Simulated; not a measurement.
Species: Ra LXXX. Configuration: [He] 2s2 2p5.

All-electron calculation, scalar-relativistic Kohn-Sham, PBEsol, spin-polarised, spherical densities, finite nucleus; open shells are filled with parallel spins first (spin-orbit coupling, left out, can overturn this in heavy ions); Fermi nuclear charge, rms radius 5.7211 fm. Program: a radial shooting solver on a logarithmic mesh with Libxc functionals.

Energy parts (Ry):
| part | energy |
|---|---|
| total | -30898.2001 |
| kinetic | 37751.3117 |
| electron-nucleus | -70021.5461 |
| Hartree | 1673.9212 |
| exchange-correlation | -301.8869 |

Orbitals (lengths in bohr, moments of r in powers of bohr):
| orbital | occ. | eigenvalue (Ry) | <r^2> | <r^4> | <r> |
|---|---|---|---|---|---|
| 1s up | 1 | -8269.985 | 0.0002957 | 2.460e-07 | 0.01455 |
| 1s down | 1 | -8268.566 | 0.0002956 | 2.458e-07 | 0.01455 |
| 2s up | 1 | -1980.276 | 0.004288 | 0.00003170 | 0.06014 |
| 2s down | 1 | -1978.085 | 0.004292 | 0.00003176 | 0.06016 |
| 2p up | 3 | -1764.761 | 0.003697 | 0.00002675 | 0.05506 |
| 2p down | 2 | -1762.244 | 0.003702 | 0.00002683 | 0.05510 |
| 3s up | 0 | -824.0300 | 0.02365 | 0.0008188 | 0.1439 |
| 3s down | 0 | -823.4123 | 0.02367 | 0.0008206 | 0.1440 |
| 3p up | 0 | -761.2435 | 0.02375 | 0.0008525 | 0.1432 |
| 3p down | 0 | -760.5685 | 0.02378 | 0.0008550 | 0.1433 |

The highest occupied level is 2p down at -23977 eV. For comparison, the ionisation energy in NIST's Atomic Spectra Database is 23300 eV (theoretical). In exact Kohn-Sham theory the highest level is minus the ionisation energy, but local and semilocal functionals leave it too shallow, through self-interaction and a potential that decays too fast; potentials with the right tail come closer. Spin moment in Bohr magnetons: 1. The density falls to 0.001 e/bohr^3 at r = 0.26 bohr.

Timing: the calculation behind this took 0.09 s on one thread (processor not recorded).
